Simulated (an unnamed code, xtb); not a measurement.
## Isomers of CH5AlOTe in order of energy

7 gas-phase structures of CH5AlOTe, found in a search over its isomers (lower ones may exist). Each was relaxed with GFN2-xTB; where two conformers were screened, the lower at r2SCAN-D4/def2-SVP//GFN2-xTB is listed:

A. `[CH3][AlH][O][TeH]`, a singlet
B. `C[O][AlH][TeH]`, a singlet
C. a singlet given by its coordinates
D. `[CH3][Al]([OH])[TeH]`, a singlet
E. `C[Te][AlH][OH]`, a singlet
F. `[AlH2][O]C[TeH]`, a singlet
G. a singlet given by its coordinates

C (Å):

```json
{"atom": "C", "x (Å)": "-0.0814", "y (Å)": "-0.5573", "z (Å)": "-0.7214"}
{"atom": "Al", "x (Å)": "0.3396", "y (Å)": "-0.0390", "z (Å)": "1.1545"}
{"atom": "O", "x (Å)": "0.2122", "y (Å)": "-1.1291", "z (Å)": "2.3735"}
{"atom": "Te", "x (Å)": "-2.0410", "y (Å)": "0.3586", "z (Å)": "-0.1906"}
{"atom": "H", "x (Å)": "-1.4952", "y (Å)": "1.8773", "z (Å)": "-0.4890"}
{"atom": "H", "x (Å)": "-0.3292", "y (Å)": "-1.6025", "z (Å)": "-0.9219"}
{"atom": "H", "x (Å)": "0.2394", "y (Å)": "-0.1044", "z (Å)": "-1.6567"}
{"atom": "H", "x (Å)": "0.8366", "y (Å)": "1.3638", "z (Å)": "1.4797"}
{"atom": "H", "x (Å)": "0.1108", "y (Å)": "-1.7328", "z (Å)": "3.0951"}
```

Close contacts (Å): C1–Al2 1.99, C1–Te4 2.23, Al2–O3 1.64, Al2–Te4 2.76, C1–H6 1.09, C1–H7 1.09, Al2–H8 1.52, O3–H9 0.95, Te4–H5 1.64.

G (Å):

```xyz
9

C    -1.2646   -1.4245    0.0694
Al    0.2562   -0.4589    1.9746
O    -0.3303   -1.7406    1.0348
Te   -1.5739    0.7484    0.0562
H     1.5825    0.1890    1.5293
H    -0.4806   -0.1551    3.2948
H    -0.3556    0.9903   -1.0161
H    -2.2313   -1.8807    0.2898
H    -0.9366   -1.7348   -0.9239
```

Close contacts (Å): C1–O3 1.38, C1–Te4 2.19, Al2–O3 1.69, Al2–Te4 2.91, C1–H8 1.09, C1–H9 1.09, Al2–H5 1.54, Al2–H6 1.54, Te4–H7 1.64.

Problem. Which do you expect lowest at r2SCAN-D4/def2-SVP//GFN2-xTB, and how would the others follow?

Solution. Calculated order at r2SCAN-D4/def2-SVP//GFN2-xTB: D (0.0), E (16.8), B (21.7), C (38.3), A (50.4), G (56.2), F (59.9) kcal/mol.

Energies above the lowest of each column, in kcal/mol; the last columns are at r2SCAN-D4/def2-SVP geometries and were run for some of them only (a dash: not run or not comparable):

```
structure  GFN2-xTB  HF/STO-3G  r2SCAN-D4/def2-SVP//GFN2-xTB  r2SCAN-D4/def2-SVP  CCSD(T)/def2-SVP + ΔMP2/def2-TZVPP
        D       4.3        0.0                           0.0                 0.0                                 0.0
        E       1.0       14.5                          16.8                13.2                                11.1
        B       0.0        8.9                          21.7                   –                                   –
        C      21.6       50.4                          38.3                   –                                   –
        A      23.6       43.9                          50.4                   –                                   –
        G      20.5       37.5                          56.2                   –                                   –
        F      19.8       47.8                          59.9                   –                                   –
```

CCSD(T)/def2-SVP + ΔMP2/def2-TZVPP puts D lowest of those it was run on; GFN2-xTB picks B. Some further structures that were screened fall inside this span and aren't listed. Flexible structures stand in one conformer each, not always the lowest. Frequencies (r2SCAN-D4/def2-SVP) were run for D, E alone. Atoms past krypton carry core potentials in the def2 sets, without spin–orbit terms. ΔMP2 is the change of the MP2 energy from the smaller to the larger basis.

Over these structures GFN2-xTB departs from r2SCAN-D4/def2-SVP//GFN2-xTB by 10.6 kcal/mol on average once a common shift is removed. The r2SCAN-D4/def2-SVP//GFN2-xTB energy: about 1.2 s on a shared host (unnamed code, xtb 6.7.1).

Hardware used for the timed runs behind this: 2 threads of Intel Xeon 6975P-C (Granite Rapids). The machines were shared, and the unnamed code was a development build.
